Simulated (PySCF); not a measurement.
# Frontier levels across methods

Compound: 3-bromothiophene, C4H3BrS.
Geometry (PBE0-D3(BJ)/def2-SVP, Å), atoms numbered from 1 in this order:
```
atom  x, y, z in Å
Br1    1.6081   -0.3165    2.2213
C2     0.6100   -0.0085    0.6638
C3    -0.6244   -0.6665    0.3922
C4    -1.1505   -0.2671   -0.8062
S5    -0.1569    0.8925   -1.5911
C6     0.9922    0.8686   -0.3168
H7    -1.0851   -1.3958    1.0580
H8    -2.0778   -0.5975   -1.2724
H9     1.8845    1.4908   -0.3488
```

Basis pcSseg-2 throughout (PySCF), one geometry. Isolated species at its PBE0-D3(BJ)/def2-SVP geometry, gas phase. The calculation is non-relativistic, for bromine too.

Task: How do the orbital energies, the gap and the dipole change with the method?

Result: 
| method | kind | HOMO (eV) | LUMO (eV) | gap (eV) | μ (D) | SCF cycles |
| --- | --- | --- | --- | --- | --- | --- |
| BLYP | GGA | -5.69 | -1.53 | 4.16 | 1.28 | 14 |
| B97-D | GGA | -5.82 | -1.60 | 4.22 | 1.29 | 14 |
| PBE | GGA | -5.88 | -1.68 | 4.19 | 1.27 | 14 |
| OPBE | GGA | -5.89 | -1.61 | 4.27 | 1.24 | 14 |
| KT2 | GGA | -5.89 | -1.66 | 4.24 | 1.27 | 14 |
| KT3 | GGA | -5.89 | -1.64 | 4.25 | 1.24 | 14 |
| BP86 | GGA | -5.97 | -1.77 | 4.20 | 1.29 | 14 |
| LDA | LDA | -6.06 | -1.89 | 4.16 | 1.30 | 14 |
| B97-2 | global hybrid | -6.69 | -0.88 | 5.81 | 1.30 | 12 |
| B3LYP | global hybrid | -6.70 | -1.03 | 5.67 | 1.31 | 12 |
| PBE0 | global hybrid | -6.93 | -0.84 | 6.09 | 1.31 | 12 |
| mPW1PW91 | global hybrid | -6.94 | -0.85 | 6.09 | 1.31 | 12 |
| BHandHLYP | global hybrid | -7.80 | 0.14 | 7.94 | 1.34 | 12 |
| CAM-B3LYP | range-separated hybrid | -8.14 | 0.24 | 8.38 | 1.33 | 12 |
| wB97X-D | range-separated hybrid | -8.68 | 0.90 | 9.58 | 1.31 | 13 |
| HF | Hartree–Fock | -9.07 | 2.59 | 11.66 | 1.36 | 12 |
| LC-wPBE | range-separated hybrid | -9.46 | 1.25 | 10.71 | 1.31 | 13 |

The HOMO spans 3.77 eV, from BLYP down to LC-wPBE, and the gap runs from 4.16 eV (BLYP) to 11.66 eV (HF). Over the methods BLYP (0 %), B97-D (0 %), PBE (0 %), OPBE (0 %), KT2 (0 %), KT3 (0 %), BP86 (0 %), LDA (0 %), B97-2 (21 %), B3LYP (20 %), PBE0 (25 %), mPW1PW91 (25 %), BHandHLYP (50 %), HF (100 %), a straight line through the gap against the share of exact exchange rises by 0.75 eV for each 10 % (correlation coefficient 1.000). The dipole ranges from 1.24 D (KT3) to 1.36 D (HF). This basis has no diffuse functions.

The vertical ΔSCF ionisation energy at CAM-B3LYP/def2-SVPD is 8.94 eV; −ε(HOMO) comes closest to it with HF (9.07 eV).

Timing: 18 timed runs behind this (inputs of 9 atoms) needed 25 to 96 s of wall time each (median 42 s), on one thread (processor not recorded). Of these: HF/pcSseg-2 NMR shielding, 25 s; mPW1PW91/pcSseg-2 NMR shielding, 29 s; B97-D/pcSseg-2 NMR shielding, 41 s; BP86/pcSseg-2 NMR shielding, 42 s; CAM-B3LYP/pcSseg-2 NMR shielding, 50 s; TDDFT CAM-B3LYP/def2-SVPD, 96 s. Each time covers all that its run computed.
